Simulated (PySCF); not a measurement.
Ionisation energy of Fm⁶¹⁺ by level of theory

Fm⁶¹⁺ [Kr] 4d3 (4F) → Fm⁶²⁺ [Kr] 4d2 (3F), as a difference of total energies. Computed with PySCF 2.14 in an uncontracted even-tempered set (18 s from 9.5 bohr⁻², ratio 2.5; 14 p from 12 bohr⁻², ratio 2.5; 8 d from 12 bohr⁻², ratio 2.5; 4 f from 52 bohr⁻², ratio 2.7; 3 g from 78 bohr⁻², ratio 2.7), with the spin-free X2C one-electron Hamiltonian (Gaussian nucleus). Correlated levels: outer shells: [Ar] 3d10 frozen; virtual orbitals above 40 to 60 times the deepest correlated orbital energy dropped. The calculations carry no spin-orbit coupling.

```json
{"method": "UHF", "ionisation energy (eV)": "4025.2"}
{"method": "LDA", "ionisation energy (eV)": "4026.6"}
{"method": "PBE", "ionisation energy (eV)": "4026.8"}
{"method": "PBE0", "ionisation energy (eV)": "4026.9"}
{"method": "r2SCAN", "ionisation energy (eV)": "4027.4"}
{"method": "MP2 (outer shells)", "ionisation energy (eV)": "4025.0"}
{"method": "SCS-MP2 (outer shells)", "ionisation energy (eV)": "4024.9"}
```

Spin-orbit coupling is strong in these open shells (close to jj coupling). The scalar numbers leave it out and a first-order estimate fails, so it can dominate the gap to the real levels.

Breit and QED terms and the two-electron picture change are absent.

For comparison: 4070 ± 12 eV (theoretical estimate listed by NIST; NIST Atomic Spectra Database, ionization energies).
